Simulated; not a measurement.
Total energies of W(C2H4)(CO)5 (C₇H₄O₅W) from the program at CAM-B3LYP-D4/def2-TZVP, gas phase (1 Eh = 27.2114 eV = 2625.5 kJ/mol). The reference geometry is relaxed at r2SCAN-D4/def2-SVP.

| state | geometry | energy (Eh) |
| --- | --- | --- |
| charge 0 singlet | reference | -712.43343 |
| charge 1 doublet | reference | -712.13967 |
| charge -1 doublet | reference | -712.44099 |
| charge 0 triplet | relaxed at r2SCAN-D4/def2-SVP | -712.33803 |
| free W atom (quintet) | – | -66.86704 |
| free C atom (triplet) | – | -37.83702 |
| free H atom (doublet) | – | -0.49881 |
| free O atom (triplet) | – | -75.07325 |

In the def2 sets W takes a core potential; there is no spin–orbit coupling. Single mean-field runs in def2-TZVP are fitted with def2-universal-jkfit.

Task: Work out the vertical ionisation energy to the doublet.

Result: E(charge 1 doublet) − E(charge 0 singlet) = -712.13967 − (-712.43343) = 0.29376 Eh = 7.99 eV. For comparison, −ε of the highest occupied level is 7.60 eV at this level, 0.39 eV less.

Task: Work out the vertical electron affinity, to the doublet.

Result: E(charge 0 singlet) − E(charge -1 doublet) = -712.43343 − (-712.44099) = 0.00756 Eh = 0.21 eV. The basis lacks diffuse functions, which makes affinities too small.

Task: Give the fundamental gap IE − EA, the Mulliken electronegativity (IE + EA)/2 and the hardness (IE − EA)/2.

Result: From the values in Eh: IE − EA = 0.29376 − 0.00756 = 0.28620 Eh = 7.79 eV; (IE + EA)/2 = 4.10 eV; (IE − EA)/2 = 3.89 eV. The HOMO–LUMO gap of the same run is 6.85 eV, 0.94 eV smaller than the fundamental gap.

Task: Which of the charge 0 states is lowest, and how far above it are the others?

Result: The singlet. triplet: -712.33803 − (-712.43343) = 0.09540 Eh = 250.5 kJ/mol. A quintet, which d6 allows, wasn't run and may lie lower.

Task: What is the binding energy per atom against free atoms?

Result: Atoms: 1 × (-66.86704) + 7 × (-37.83702) + 4 × (-0.49881) + 5 × (-75.07325) = -709.08767 Eh. Binding: -709.08767 − (-712.43343) = 3.34576 Eh = 91.04 eV, or 5.36 eV for each of 17 atoms (no zero-point energy, no counterpoise term).

At CAM-B3LYP-D4/def2-TZVP the highest occupied level of the charge -1 doublet lies above zero (up to 0.39 eV). By energy differences its removal costs 0.21 eV (vertical, to the charge 0 singlet, at CAM-B3LYP-D4/def2-TZVP); self-interaction error and the lack of diffuse functions both raise the level.

Cost: 4 timed runs behind this (CAM-B3LYP-D4/def2-TZVP single point; inputs of 17 atoms) took 3.6 to 14 s of wall time each, on one NVIDIA H100 GPU, with 2 threads of AMD EPYC 7R13. Launch command: `dft run in.yaml --threads 2 --pin off --events-out ev --progress --plain --max-ram 32768MiB --backend cuda --devices 0, --max-vram 18GiB`. The hosts and some GPUs were shared, so the times are rough. The program was a development build.
